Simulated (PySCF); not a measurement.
An unknown is described by computed data only.

Formula: C7H13AlO2.

| Quantity | Value |
| --- | --- |
| Dipole | 4.57 D [CAM-B3LYP/def2-SVPD] |
| 1H NMR | chemical shifts (computed TMS as zero) by class: 5.30 (1 H), 2.01 (6 H), -0.79 (6 H) ppm [GIAO B3LYP/pcSseg-1 (pcSseg-2 on Al)] |
| 13C NMR | chemical shifts (computed TMS as zero) by class: 199.5 (2 C), 105.5 (1 C), 28.5 (2 C), -12.8 (2 C) ppm [GIAO B3LYP/pcSseg-1 (pcSseg-2 on Al)] |
| UV, first state | lowest singlet excitation: 4.43 eV (280 nm, f = 0.112) [TDDFT CAM-B3LYP/def2-SVPD] |
| Triplet | lowest triplet excitation (Tamm–Dancoff): 3.10 eV [TDA CAM-B3LYP/def2-SVPD] |
| Rotational structure | rotational constants A, B, C: 1.261, 0.961, 0.697 GHz [PBE0-D3(BJ)/def2-SVP] |
| NMR, other nuclei | isotropic shieldings of nuclei other than C and H, by class: 16 (2 O), 405 (1 Al) ppm [GIAO B3LYP/pcSseg-1 (pcSseg-2 on Al)] |
| Polarisability | 117.0 au [CAM-B3LYP/def2-SVPD] |

Gas-phase values; electronic properties from PySCF, density fitting. Levels stand in brackets. NMR shifts are as computed; neighbouring signals can stand in another order in a measured spectrum. Geometry: PBE0-D3(BJ)/def2-SVP, one conformer, isolated molecule. NMR classes are plain means over equivalent atoms (diastereotopic ones count apart unless rotation or inversion swaps them), as if these changed places fast.

Problem. Give a SMILES that accounts for the data.

Solution. 7 carbons fall into 4 classes; from least to most shielded: carbon bonded to 2 C and O (199.5 ppm, 2 C), carbon bonded to 2 C and H (105.5 ppm), carbon bonded to C and 3 H (28.5 ppm, 2 C), carbon bonded to Al and 3 H (-12.8 ppm, 2 C). Hydrogen classes from least to most shielded: 1 H on a carbon bonded to 2 C and H (5.30 ppm), 6 H on 2 like atoms (carbon bonded to C and 3 H) (2.01 ppm, a mean of values up to 0.5 ppm apart in this geometry), 6 H on 2 like atoms (carbon bonded to Al and 3 H) (-0.79 ppm). The other shieldings belong to: 16 ppm, oxygen bonded to Al and C; 405 ppm, aluminium bonded to 2 C and 2 O. The optimised geometry has point group C2 and is an asymmetric top. Structure: `CC1=CC(C)=[O]->[Al]([CH3])([CH3])[O]1` (AlMe2(acac)). Computed isomers that give other values at the same levels: `CC(C)(C)C1=C[O][AlH2-][O+]=C1` (lowest singlet excitation: 4.17 eV (297 nm, f = 0.067)). The assignments are read from this structure; whether some other isomer fits the data as well wasn't checked.

Wall times with 23 atoms in the input: B3LYP/pcSseg-1 Al:pcSseg-2 NMR shielding, 26 s on 2 threads; PBE0-D3(BJ)/def2-SVP geometry optimisation, 1.8 min on 2 threads; TDDFT CAM-B3LYP/def2-SVPD (2 runs), 76 s to 9.5 min each on 1 to 2 threads. They ran on Arm Neoverse V1 or Intel Xeon 6975P-C. This isn't a like-for-like benchmark. The hosts were shared, so the times are rough.
